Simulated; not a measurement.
Results of a calculation; reference values are marked as such.
Question: All-electron atom: the astatine ion At3+ in [Hg] 6p2. Code: a radial shooting solver on a logarithmic mesh with Libxc functionals. Model: Dirac Kohn-Sham, PBE, spin-unpolarised, spherical densities, point nucleus; open shells fill j = l - 1/2 first. Some entries of the table are withheld. Estimate them.

orbital  occ.  eigenvalue (hartree)  r(max) (bohr)
1s1/2       2             -3520.138       0.009289
2s1/2       2             -638.4155        0.05453
2p1/2       2                   (1)            (2)
2p3/2       4                   (3)            (4)
3s1/2       2             -156.5496         0.1535
3p1/2       2             -145.4541         0.1428
3p3/2       4             -123.9070         0.1590
3d3/2       4                   (5)         0.1231
3d5/2       6                   (6)         0.1275
4s1/2       2             -37.68864         0.3439
4p1/2       2             -32.82499         0.3409
4p3/2       4             -27.44398         0.3733
4d3/2       4             -19.57866         0.3632
4d5/2       6             -18.57560         0.3729
4f5/2       6                   (7)         0.3254
4f7/2       8                   (8)         0.3298
5s1/2       2              -7.89899         0.7369
5p1/2       2              -6.16307         0.7675
5p3/2       4              -5.06641         0.8419
5d3/2       4              -2.59950         0.9493
5d5/2       6              -2.45435         0.9770
6s1/2       2              -1.70664          1.682
6p1/2       2              -1.27659          1.887
6p3/2       0              -1.12425          2.089

Answer: 
(1) 2p1/2 eigenvalue (hartree): -613.8519
(2) 2p1/2 r(max) (bohr): 0.03964
(3) 2p3/2 eigenvalue (hartree): -518.2749
(4) 2p3/2 r(max) (bohr): 0.04771
(5) 3d3/2 eigenvalue (hartree): -105.9042
(6) 3d5/2 eigenvalue (hartree): -101.3752
(7) 4f5/2 eigenvalue (hartree): -8.32732
(8) 4f7/2 eigenvalue (hartree): -8.08863

Run time: the calculation behind this took 0.17 s of wall time on one thread (processor not recorded).
